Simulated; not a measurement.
Noncovalent pair: C2H2 (SMILES C#C) (first 4 atoms) with H4OSi (SMILES O[SiH3]); geometry from B3LYP-D3(BJ)/def2-TZVP.
(charge 0, multiplicity 1):
```xyz
10

C      0.1352     0.8027     0.5367
C      0.2253    -0.3889     0.4559
H      0.0585     1.8612     0.6060
H      0.3089    -1.4465     0.3811
O     -1.0868    -0.0823     3.4667
Si     0.2047    -0.0289     4.4898
H     -0.8974    -0.0101     2.5232
H      1.1598    -1.1372     4.2343
H     -0.3431    -0.1538     5.8559
H      0.9532     1.2485     4.3697
```

Interaction energies are E(AB) − E(A) − E(B) at the monomers' geometry in the complex; basis-set methods are counterpoise corrected.

Correlated levels freeze the cores. CBS: X⁻³ extrapolation of the correlation energy, Hartree–Fock from the larger set.

Codes used: unnamed code (Gaussian orbitals). Each number belongs to the level named beside it.

What is the computed interaction energy (MP2/CBS(aug-cc-pV(D+d)Z, aug-cc-pV(T+d)Z))?

-3.7 kcal/mol

The program is a first-principles code.
